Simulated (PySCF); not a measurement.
C$_{2}$H$_{5}$ClMg (SMILES C[CH2][Mg][Cl]), singlet, at a GFN2-xTB geometry (such geometries of metal compounds can be far from the true shape), with bond 7-4 at 1.8 times its length.

Input for PySCF:
```python
from pyscf import gto, scf, mcscf
import numpy

mol = gto.Mole()
mol.atom = '''
    Mg    0.57456555   -0.46003550    0.74993283
    Cl    0.36874664    1.69182185    0.65778126
    C    -0.36405693   -1.78697960   -0.60047181
    C    -1.07924179   -0.92492321   -1.62403351
    H    -1.08062420   -2.42244731   -0.07780723
    H     0.36832106   -2.42775377   -1.09320175
    H     0.19591088    0.20928008   -2.60282613
    H    -1.81566810   -0.27668007   -1.14226048
    H    -1.60489210   -1.54743730   -2.35336664
'''
mol.basis = '6-31g'
mol.verbose = 4
mol.build()

mf = scf.RHF(mol)
mf.kernel()
mc = mcscf.CASSCF(mf, 7, 6)
mc.fix_spin_(ss=0.0)
mc.kernel()
occ = numpy.linalg.eigvalsh(mc.fcisolver.make_rdm1(mc.ci, mc.ncas, mc.nelecas))[::-1]
ss = mc.fcisolver.spin_square(mc.ci, mc.ncas, mc.nelecas)[0]
print('natural occupations', occ.round(4), ' <S^2>', round(ss, 4))
```

Question: What is the computed total energy (CASSCF(6,7)/6-31G (PySCF))?

Answer: -737.6773 Eh

Question: What SCF-reference dipole moment does CASSCF(6,7)/6-31G give?

Answer: 6.54 D

Question: Give the SCF-reference Mulliken (on the basis functions themselves) charges in atom order at the level CASSCF(6,7)/6-31G.

Answer: Mg1 1.01, Cl2 -0.60, C3 -0.77, C4 -0.22, H5 0.17, H6 0.17, H7 -0.09, H8 0.17, H9 0.17

Question: What is the computed SCF-reference HOMO-LUMO gap (CASSCF(6,7)/6-31G)?

Answer: 8.82 eV

Question: What is the computed nuclear repulsion energy (CASSCF(6,7)/6-31G)?

Answer: 165.7651 Eh
